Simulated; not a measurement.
Coulomb parameter of the 5f shell of the nobelium ion No2+ in the model configuration [Rn] 5f13 7s1, as a second difference U = [E(n + 0.5) + E(n - 0.5) - 2 E(n)] / (0.5)^2 with all orbitals relaxed. "Bare": the charge of the atom changes with n. "Screened": the 7s shell takes up the change at fixed total charge, which measures U(5f,5f) + U(7s,7s) - 2 U(5f,7s). All-electron calculation, Dirac Kohn-Sham, PBEsol, spin-unpolarised, spherical densities, point nucleus; open shells are shared between the two j in proportion to 2j + 1. Program: a radial shooting solver on a logarithmic mesh with Libxc functionals.

| case | configuration | E - E(n) (eV) |
|---|---|---|
| start | [Rn] 5f13 7s1 | 0.000 |
| bare +0.5 | [Rn] 5f13.5 7s1 | -11.679 |
| bare -0.5 | [Rn] 5f12.5 7s1 | 15.552 |
| screened +0.5 | [Rn] 5f13.5 7s0.5 | -3.987 |
| screened -0.5 | [Rn] 5f12.5 7s1.5 | 5.180 |

U(bare) = 15.493 eV, U(screened by 7s) = 4.773 eV.

Cost: 5 timed runs behind this took 0.24 to 0.25 s of wall time each (median 0.24 s), on one thread (processor not recorded).
